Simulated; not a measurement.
Program: an electronic-structure code.

Input:

```yaml
crystal:
  periodic: [false, false, false]
  atoms:
    - { symbol: O, position_ang: [0.097973, 2.676523, -0.441993] }
    - { symbol: Si, position_ang: [0.137626, 1.447415, 0.705133] }
    - { symbol: B, position_ang: [-0.214892, -0.435262, 0.121827] }
    - { symbol: Si, position_ang: [-0.42646, -2.168174, -0.455565] }
    - { symbol: H, position_ang: [0.628205, 2.578051, -1.242425] }
    - { symbol: H, position_ang: [1.457392, 1.410123, 1.463635] }
    - { symbol: H, position_ang: [-0.988706, 1.740483, 1.694376] }
    - { symbol: H, position_ang: [0.805069, -2.984101, -0.449608] }
    - { symbol: H, position_ang: [-1.711776, -2.940006, -0.583091] }
basis:
  gaussian: { orbitals: "6-31G*" }
hamiltonian:
  xc: pbe
  dispersion: d4
md:
  timestep: 1.0
  n_steps: 25
  ensemble: nvt_nose_hoover
  temperature: 300.0
  initial_velocities: maxwell_boltzmann
  seed: 659100
  nose_hoover: { tau: 100.0, chain_length: 1 }
  dt: 0.5
```

Run as:

```bash
$ dft run input.yaml --threads 2 --pin off --max-ram 3072MiB --backend cpu --events-out ev --progress --plain --runs-dir out
```

Q: Does this input run?

A: The program refused the input.

```
Error: YAML parse error: error: line 26 column 3: unknown field `dt`, expected one of timestep, n_steps, ensemble, temperature, temperature_schedule, friction, pressure, stress_2d, fix_cell, beads, quantum_up_to, nose_hoover, initial_velocities, initial_site_velocities, seed, constraints, density_extrapolation, masses
  --> <input>:26:3
   |
24 |   seed: 659100
25 |   nose_hoover: { tau: 100.0, chain_length: 1 }
26 |   dt: 0.5
   |   ^ unknown field `dt`, expected one of timestep, n_steps, ensemble, temperature, temperature_schedule, friction, pressure, stress_2d, fix_cell, beads, quantum_up_to, nose_hoover, initial_velocities, initial_site_velocities, seed, constraints, density_extrapolation, masses
```

Time and hardware: the PBE-D4/6-31G* dynamics run behind this (9 atoms in its input) lasted 0.03 s of wall time on 2 threads of Arm Neoverse N1. The host was shared with other jobs. The program was a development build.
